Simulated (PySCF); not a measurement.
## At²⁺: excitation energy

At²⁺ [Xe] 4f14 5d10 6s2 6p3 (4S) → At²⁺ [Xe] 4f14 5d10 6s1 6p3 6d1 (6D), as a difference of total energies. All numbers are calculated (PySCF 2.14, scalar relativity through the core potential, in aug-cc-pwCVTZ-PP with ECP60MDF). Correlated levels: valence: 5s2 5p6 5d10 frozen. The calculations carry no spin-orbit coupling.

```json
{"method": "UHF", "excitation energy (eV)": "22.844"}
{"method": "MP2 (valence)", "excitation energy (eV)": "23.830"}
{"method": "SCS-MP2 (valence)", "excitation energy (eV)": "24.165"}
{"method": "CCSD (valence)", "excitation energy (eV)": "23.922"}
{"method": "CCSD(T) (valence)", "excitation energy (eV)": "23.956"}
```

Problem. How much does correlation contribute at CCSD(T) (valence)?

Solution. 23.956 − (22.844) = 1.112 eV, measured against UHF.

Spin-orbit coupling is strong in these open shells (close to jj coupling). The scalar numbers leave it out and a first-order estimate fails, so it can dominate the gap to the real levels.

The promoted electron is Rydberg-like, and one or two diffuse shells describe it only roughly, which tends to raise the upper state.
